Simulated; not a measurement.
Ir V, configuration [Kr] 4d10 4f14 5p6 5d7 (not the ground configuration). Calculated with a radial shooting solver on a logarithmic mesh with Libxc functionals: Dirac Kohn-Sham, BP86, spin-unpolarised, spherical densities, finite nucleus; open shells fill j = l - 1/2 first; Fermi nuclear charge, rms radius 5.4032 fm.

X-ray form factor f0, the Fourier transform of the density (f0(0) = 73):

| sin(theta)/lambda (1/angstrom) | f0 (electrons) |
|---|---|
| 0.05 | 72.374 |
| 0.1 | 70.590 |
| 0.15 | 67.900 |
| 0.2 | 64.634 |
| 0.25 | 61.112 |
| 0.3 | 57.587 |
| 0.4 | 51.095 |
| 0.5 | 45.609 |
| 0.6 | 40.983 |
| 0.8 | 33.405 |
| 1 | 27.387 |
| 1.25 | 21.870 |
| 1.5 | 18.304 |
| 2 | 14.423 |

Cost: the run behind this took 0.19 s of wall time on one thread (processor not recorded).
